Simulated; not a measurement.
Input (wB97M-V/def2-TZVPD):

Input:
```yaml
crystal:
  periodic: [false, false, false]
  atoms:
    - {symbol: F, position_ang: [-0.04514898, 1.56520838, 0.01877883]}
    - {symbol: C, position_ang: [-0.00856108, 0.29679236, 0.00356081]}
    - {symbol: Cl, position_ang: [1.45882399, -0.42502430, -0.00382508]}
    - {symbol: Cl, position_ang: [-1.43190004, -0.50836567, -0.00737341]}
basis:
  gaussian:
    orbitals: def2-TZVPD
hamiltonian:
  xc: {name: wB97M-V}
total_charge: 1
output: {forces: true}
```

End of the output:

```
mean field: 0.94 GiB planned
mean field evaluation 1: about -28786.4371 eV, gradient 4.6e1 eV
mean field evaluation 2: about -28784.7028 eV, gradient 6.0e1 eV
mean field evaluation 4: about -28789.3788 eV, gradient 9.6e-1 eV
mean field evaluation 8: about -28789.3846 eV, gradient 2.3e-2 eV
mean field evaluation 16: about -28789.4208 eV, gradient 3.1e-5 eV
mean field -28789.42082150 eV, -1057.9917010197 hartree, gradient 3.1e-5 eV, S^2 0.000000; 0 other end points of the search recorded, 0 dependent functions left out
the calculation of the forces begins
reference -28789.42087937 eV, -1057.9917031466 hartree; 24, 24 occupied and 145, 145 virtual orbitals, 931 factors
Total energy: -28789.42087937 eV, -1057.9917031466 hartree
Atom 0 at    -0.045149     1.565208     0.018779 Å, force     0.008082    -0.280168    -0.003361 eV/Å
Atom 1 at    -0.008561     0.296792     0.003561 Å, force    -0.000846     0.029322     0.000352 eV/Å
Atom 2 at     1.458824    -0.425024    -0.003825 Å, force    -0.250785     0.118297     0.001201 eV/Å
Atom 3 at    -1.431900    -0.508366    -0.007373 Å, force     0.243549     0.132549     0.001808 eV/Å
Dipole moment:     0.004278    -0.148300    -0.001779 e Å
```
